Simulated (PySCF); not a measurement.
The aim was a calculation of C₃H₄BCl (SMILES C#CB(C)Cl), singlet, geometry from GFN2-xTB with WB97X/6-31G run with PySCF.

The PySCF input:
```python
from pyscf import gto, scf, dft

mol = gto.Mole()
mol.atom = '''
    B     0.242024   -0.133255    0.188169
    C    -1.024705   -0.904213   -0.102764
    C    -2.041826   -1.504075   -0.342368
    H    -2.927963   -2.031998   -0.548721
    Cl    0.386125    1.451075   -0.452449
    C     1.408561   -0.774350    1.039914
    H     2.164141   -0.055521    1.345261
    H     1.909753   -1.546588    0.455835
    H     1.027653   -1.272071    1.929723
'''
mol.basis = '6-31g'
mol.charge = 0
mol.spin = 0
mol.verbose = 4
mol.build()

mf = dft.RKS(mol)
mf.xc = 'wb97x'
mf.omega = 0.5669
mf.kernel()
```

Output, abridged:

```
PySCF version 2.14.0

[INPUT] verbose = 4
[INPUT] num. atoms = 9
[INPUT] num. electrons = 44
[INPUT] charge = 0
[INPUT] spin (= nelec alpha-beta = 2S) = 0
[INPUT] symmetry False subgroup None
[INPUT] Mole.unit = angstrom
[INPUT] Symbol           X                Y                Z      unit          X                Y                Z       unit  Magmom
[INPUT]  1 B      0.242024000000  -0.133255000000   0.188169000000 AA    0.457359075572  -0.251815454729   0.355587875133 Bohr   0.0
[INPUT]  2 C     -1.024705000000  -0.904213000000  -0.102764000000 AA   -1.936411808472  -1.708714928271  -0.194195815465 Bohr   0.0
[INPUT]  3 C     -2.041826000000  -1.504075000000  -0.342368000000 AA   -3.858491934016  -2.842289820805  -0.646981753815 Bohr   0.0
[INPUT]  4 H     -2.927963000000  -2.031998000000  -0.548721000000 AA   -5.533048172860  -3.839919705664  -1.036932408797 Bohr   0.0
[INPUT]  5 Cl     0.386125000000   1.451075000000  -0.452449000000 AA    0.729670499848   2.742134336203  -0.855004695333 Bohr   0.0
[INPUT]  6 C      1.408561000000  -0.774350000000   1.039914000000 AA    2.661794519743  -1.463309424557   1.965152653101 Bohr   0.0
[INPUT]  7 H      2.164141000000  -0.055521000000   1.345261000000 AA    4.089633784942  -0.104919484162   2.542174856059 Bohr   0.0
[INPUT]  8 H      1.909753000000  -1.546588000000   0.455835000000 AA    3.608910135567  -2.922627747539   0.861403307991 Bohr   0.0
[INPUT]  9 H      1.027653000000  -1.272071000000   1.929723000000 AA    1.941982721088  -2.403865801002   3.646647966274 Bohr   0.0

nuclear repulsion = 167.552636625664
number of shells = 35
number of NR pGTOs = 150
number of NR cGTOs = 57
basis = 6-31g
ecp = {}

******** <class 'pyscf.dft.rks.RKS'> ********
method = RKS
initial guess = minao
damping factor = 0
level_shift factor = 0
DIIS = <class 'pyscf.scf.diis.CDIIS'>
diis_start_cycle = 1
diis_space = 8
diis_damp = 0
SCF conv_tol = 1e-09
SCF conv_tol_grad = None
SCF max_cycles = 50
direct_scf = True
direct_scf_tol = 1e-13
XC library pyscf.dft.libxc version 7.1.2
    S. Lehtola, C. Steigemann, M. J. T. Oliveira, and M. A. L. Marques,  SoftwareX 7, 1–5 (2018)
XC functionals = wb97x
    J.-D. Chai and M. Head-Gordon,  J. Chem. Phys. 128, 084106 (2008)
radial grids:
    Treutler-Ahlrichs [JCP 102, 346 (1995); DOI:10.1063/1.469408] (M4) radial grids

becke partition: Becke, JCP 88, 2547 (1988); DOI:10.1063/1.454033
pruning grids: <function nwchem_prune>
grids dens level: 3
symmetrized grids: False
atomic radii adjust function: <function treutler_atomic_radii_adjust>
small_rho_cutoff = 0
Set gradient conv threshold to 3.16228e-05
Initial guess from minao.
tot grids = 114512
init E= -602.439973312488
  HOMO = -0.336026768203126  LUMO = -0.0511823431962206  gap/eV = 7.75101
cycle= 1 E= -601.573285309587  delta_E= 0.867  |g|= 0.34  |ddm|= 2.89
  HOMO = -0.424113934619397  LUMO = 0.00931775250404621  gap/eV = 11.79428
cycle= 2 E= -601.615496721611  delta_E= -0.0422  |g|= 0.121  |ddm|= 0.933
  HOMO = -0.428837365823239  LUMO = 0.0319836353343042  gap/eV = 12.53958
cycle= 3 E= -601.619983445751  delta_E= -0.00449  |g|= 0.0349  |ddm|= 0.266
  HOMO = -0.428873515697455  LUMO = 0.033804180574905  gap/eV = 12.59010
cycle= 4 E= -601.620420069595  delta_E= -0.000437  |g|= 0.0165  |ddm|= 0.0847
  HOMO = -0.428527948546815  LUMO = 0.0327084003863705  gap/eV = 12.55088
cycle= 5 E= -601.620491079121  delta_E= -7.1e-05  |g|= 0.00361  |ddm|= 0.0223
  HOMO = -0.428506907143129  LUMO = 0.0328298382457619  gap/eV = 12.55361
cycle= 6 E= -601.620497826008  delta_E= -6.75e-06  |g|= 0.00104  |ddm|= 0.00904
  HOMO = -0.428594635039943  LUMO = 0.0329422374252177  gap/eV = 12.55906
cycle= 7 E= -601.620498806309  delta_E= -9.8e-07  |g|= 0.000455  |ddm|= 0.00269
  HOMO = -0.428548919431761  LUMO = 0.0330090937590604  gap/eV = 12.55963
cycle= 8 E= -601.620499134277  delta_E= -3.28e-07  |g|= 0.000182  |ddm|= 0.00143
  HOMO = -0.428578214338594  LUMO = 0.032988432498664  gap/eV = 12.55987
cycle= 9 E= -601.620499186779  delta_E= -5.25e-08  |g|= 7.5e-05  |ddm|= 0.000565
  HOMO = -0.428589179798748  LUMO = 0.0329922478175508  gap/eV = 12.56027
cycle= 10 E= -601.620499194279  delta_E= -7.5e-09  |g|= 1.97e-05  |ddm|= 0.000282
  HOMO = -0.428587764770037  LUMO = 0.0329924829499393  gap/eV = 12.56024
cycle= 11 E= -601.620499194708  delta_E= -4.29e-10  |g|= 4.35e-06  |ddm|= 7.4e-05
  HOMO = -0.428590073822851  LUMO = 0.032991227645685  gap/eV = 12.56027
Extra cycle  E= -601.620499194717  delta_E= -9.55e-12  |g|= 1.73e-06  |ddm|= 1.05e-05
converged SCF energy = -601.620499194717
```

**Question.** Diagnose this run.

**Answer.** Omega was given in inverse ångström, but PySCF reads inverse bohr. The run ends without an error, but with the wrong result: -601.62050 Eh against -601.65032 Eh for the correct input (18.71 kcal/mol). Mend: drop the line or give bohr^-1.
```diff
 mf.xc = 'wb97x'
-mf.omega = 0.5669
 mf.kernel()
```
